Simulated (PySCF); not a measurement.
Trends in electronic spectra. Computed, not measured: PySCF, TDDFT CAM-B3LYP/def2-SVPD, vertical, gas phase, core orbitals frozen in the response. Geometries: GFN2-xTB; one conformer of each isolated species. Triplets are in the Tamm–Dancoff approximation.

Question: Rank by computed lowest singlet excitation energy, lowest first.
A. `c1nnc(C2CC2)o1`
B. `N#CC1=CP=C(F)P=C1`
C. `C(CN[SiH3])[SiH2]P`
D. `[SiH2](C)N[Si@@H](P)C`
E. `Fc1cc(F)c(F)c(F)c1F`
F. `n1c(C=C)oc(C)n1`
G. `CC[SiH2]N[SiH2]P`
H. `FC[SiH2][SiH3]`

Answer: B (4.06 eV), F (5.26 eV), E (5.40 eV), A (5.85 eV), C (6.01 eV), G (6.16 eV), D (6.34 eV), H (7.32 eV).

```csv
SMILES,S1 (eV),HOMO (eV),f (S1),gap (eV),LUMO (eV),S1 mainly
N#Cc1cpc(F)pc1,4.06,-9.23,0.001,7.31,-1.92,H→L (60%)
C=Cc1nnc(C)o1,5.26,-8.46,0.001,8.02,-0.44,H-1→L (93%)
Fc1cc(F)c(F)c(F)c1F,5.40,-9.16,0.013,8.96,-0.21,H→L (67%)
c1nnc(C2CC2)o1,5.85,-8.87,0.000,9.53,0.66,H-1→L (96%)
[SiH3]NCC[SiH2]P,6.01,-8.26,0.008,9.14,0.88,H→L (71%)
CC[SiH2]N[SiH2]P,6.16,-8.44,0.002,9.31,0.87,H→L (76%)
C[SiH2]N[Si@H](C)P,6.34,-8.50,0.011,9.54,1.05,H→L (55%)
FC[SiH2][SiH3],7.32,-9.79,0.054,10.55,0.77,H→L (75%)
```

H and L stand for HOMO and LUMO.

Mean S1 by what the SMILES shows (count): single bonds only 6.46 eV (4); an aromatic ring 5.14 eV (4).

- `N#Cc1cpc(F)pc1`: Löwdin shares by element: HOMO carbon 37% or more, fluorine 12%, phosphorus 12% or more (atoms not listed hold the other 38%); LUMO phosphorus 43%, carbon 36% or more (atoms not listed hold the other 21%).
- `C=Cc1nnc(C)o1`: Löwdin shares by element: HOMO carbon 46% or more, nitrogen 16% or more (atoms not listed hold the other 38%); LUMO carbon 55% or more, nitrogen 14% or more (atoms not listed hold the other 31%).
- `Fc1cc(F)c(F)c(F)c1F`: Löwdin shares by element: HOMO carbon 64% or more (atoms not listed hold the other 36%); LUMO carbon 66% or more (atoms not listed hold the other 34%).
- `c1nnc(C2CC2)o1`: Löwdin shares by element: HOMO nitrogen 34%, carbon 33% or more (atoms not listed hold the other 33%); LUMO carbon 38% or more, oxygen 19%, nitrogen 13% or more (atoms not listed hold the other 30%).
- `[SiH3]NCC[SiH2]P`: Löwdin shares by element: HOMO nitrogen 52%, carbon 16%, silicon 10% or more (atoms not listed hold the other 23%); LUMO silicon 33%, phosphorus 12%, hydrogen 6% or more (atoms not listed hold the other 50%).
- `CC[SiH2]N[SiH2]P`: Löwdin shares by element: HOMO nitrogen 34%, phosphorus 16%, silicon 10% or more, carbon 9% or more (atoms not listed hold the other 31%); LUMO silicon 38%, hydrogen 12% or more, phosphorus 11% (atoms not listed hold the other 38%).
- `C[SiH2]N[Si@H](C)P`: Löwdin shares by element: HOMO phosphorus 46%, nitrogen 17%, silicon 12% or more, hydrogen 5% or more (atoms not listed hold the other 20%); LUMO silicon 30%, phosphorus 17%, hydrogen 9% or more (atoms not listed hold the other 44%).
- `FC[SiH2][SiH3]`: Löwdin shares by element: HOMO silicon 46%, carbon 22%, fluorine 13% (atoms not listed hold the other 19%); LUMO silicon 47%, carbon 13%, hydrogen 9% or more (atoms not listed hold the other 31%).

Cost: 8 timed runs behind this (TDDFT CAM-B3LYP/def2-SVPD; inputs of 11 to 18 atoms) took 18 to 90 s of wall time each (median 49 s), on one thread of various Arm Neoverse and Intel Xeon processors (where recorded). Some hosts were shared with other jobs.
